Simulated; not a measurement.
Reactions of CH₆O₂Sn (`[CH3][SnH]([OH])[OH]`).

Isolated molecules relaxed with PBE0-D4/def2-TZVP; ΔE leaves out vibrations. CCSD(T)/CBS is the MP2 limit (def2-TZVPP, def2-QZVPP) plus CCSD(T) − MP2 in def2-TZVPP, frozen cores. This one scheme is used for every species. Functionals use def2-TZVPP. No spin–orbit coupling; open shells (•) take unrestricted orbitals. Elements past krypton have def2 core potentials. For Br, Sn, W outer-core shells are correlated without core-valence functions, which leaves a few kJ/mol of doubt a bond. Scalar relativity is left out up to krypton. Each species was taken in one conformer, which may not be the lowest.

```json
{"reaction": "`[CH3][SnH]([OH])[OH]` + `[NH2][Zn][NH2]` → `[CH3][SnH]([NH2])[OH]` + `[NH2][Zn][OH]`", "PBE-D4 (kJ/mol)": "8", "r2SCAN-D4 (kJ/mol)": "8", "B2PLYP (kJ/mol)": "7", "MP2/CBS(def2) (kJ/mol)": "6", "CCSD(T)/CBS(def2) (kJ/mol)": "5"}
{"reaction": "`[CH3][SnH]([OH])[OH]` + `C[N]=[W]([OH])(=[N]C)[O]C` → `C[N]=[W](=[N]C)([O]C)[O]C` + `[OH][SnH2][OH]`", "PBE-D4 (kJ/mol)": "82", "r2SCAN-D4 (kJ/mol)": "84", "B2PLYP (kJ/mol)": "83", "MP2/CBS(def2) (kJ/mol)": "101", "CCSD(T)/CBS(def2) (kJ/mol)": "93"}
{"reaction": "`[CH3][SnH]([OH])[OH]` + `C=NB(O)F` → `C=[N][SnH]([CH3])[OH]` + `OB(O)F`", "PBE-D4 (kJ/mol)": "-31", "r2SCAN-D4 (kJ/mol)": "-34", "B2PLYP (kJ/mol)": "-35", "MP2/CBS(def2) (kJ/mol)": "-39", "CCSD(T)/CBS(def2) (kJ/mol)": "-38"}
{"reaction": "`[CH3][SnH]([OH])[OH]` + HBr → `[OH][SnH]([OH])[Br]` + CH₄", "PBE-D4 (kJ/mol)": "-124", "r2SCAN-D4 (kJ/mol)": "-131", "B2PLYP (kJ/mol)": "-126", "MP2/CBS(def2) (kJ/mol)": "-126", "CCSD(T)/CBS(def2) (kJ/mol)": "-123"}
{"reaction": "`[CH3][SnH]([OH])[OH]` → `O[CH2][SnH2][OH]`", "PBE-D4 (kJ/mol)": "145", "r2SCAN-D4 (kJ/mol)": "154", "B2PLYP (kJ/mol)": "154", "MP2/CBS(def2) (kJ/mol)": "169", "CCSD(T)/CBS(def2) (kJ/mol)": "159"}
{"reaction": "`[CH3][SnH]([OH])[OH]` + `CC[SiH](F)[AlH2]` → `[CH3][SnH]([OH])[AlH2]` + `CC[SiH](O)F`", "PBE-D4 (kJ/mol)": "-119", "r2SCAN-D4 (kJ/mol)": "-130", "B2PLYP (kJ/mol)": "-131", "MP2/CBS(def2) (kJ/mol)": "-135", "CCSD(T)/CBS(def2) (kJ/mol)": "-129"}
{"reaction": "`[CH3][SnH]([OH])[OH]` + BH₃ → `[BH2][SnH]([OH])[OH]` + CH₄", "PBE-D4 (kJ/mol)": "-13", "r2SCAN-D4 (kJ/mol)": "-8", "B2PLYP (kJ/mol)": "-5", "MP2/CBS(def2) (kJ/mol)": "2", "CCSD(T)/CBS(def2) (kJ/mol)": "-2"}
{"reaction": "`[CH3][SnH]([OH])[OH]` → `[CH3]`• + `[OH][SnH][OH]`•", "PBE-D4 (kJ/mol)": "288", "r2SCAN-D4 (kJ/mol)": "272", "B2PLYP (kJ/mol)": "289", "MP2/CBS(def2) (kJ/mol)": "333", "CCSD(T)/CBS(def2) (kJ/mol)": "318"}
{"reaction": "`[CH3][SnH]([OH])[OH]` + H–F → `[CH3][SnH]([OH])[F]` + H₂O", "PBE-D4 (kJ/mol)": "-40", "r2SCAN-D4 (kJ/mol)": "-43", "B2PLYP (kJ/mol)": "-40", "MP2/CBS(def2) (kJ/mol)": "-34", "CCSD(T)/CBS(def2) (kJ/mol)": "-37"}
{"reaction": "`[CH3][SnH]([OH])[OH]` → `[CH2]` (triplet) + `[OH][SnH2][OH]`", "PBE-D4 (kJ/mol)": "477", "r2SCAN-D4 (kJ/mol)": "449", "B2PLYP (kJ/mol)": "463", "MP2/CBS(def2) (kJ/mol)": "494", "CCSD(T)/CBS(def2) (kJ/mol)": "477"}
```

Largest T1 diagnostic: 0.018, for `[OH][SnH][OH]`•.

Wall-clock times of runs on species here (2 to 21 atoms): PBE-D4/def2-TZVPP single point (25 runs), 0.2 to 5.5 s each on 2 to 4 threads, plus one NVIDIA H100 GPU for 2 of the runs; PBE0-D4/def2-TZVPP single point (25 runs), 0.15 to 13 s each on 2 to 4 threads, plus one NVIDIA H100 GPU for 2 of the runs; CCSD(T)/def2-QZVPP single point (7 runs), 0.75 to 8.5 s each on 2 threads; MP2/def2-QZVPP single point (16 runs), 5.5 to 58 s each on 2 to 4 threads, plus one NVIDIA H100 GPU for 3 of the runs; PBE0-D4/def2-TZVP vibrational analysis (17 runs), 0.8 s to 2.9 min each on 2 to 4 threads, plus one NVIDIA H100 GPU for one of the runs; CCSD(T)/def2-TZVPP single point (23 runs), 0.25 s to 10 min each on 2 to 4 threads, plus one NVIDIA H100 GPU for 3 of the runs. They ran on various AMD EPYC and Arm Neoverse processors (where recorded). Some hosts and some GPUs were shared with other jobs. The program was a development build.
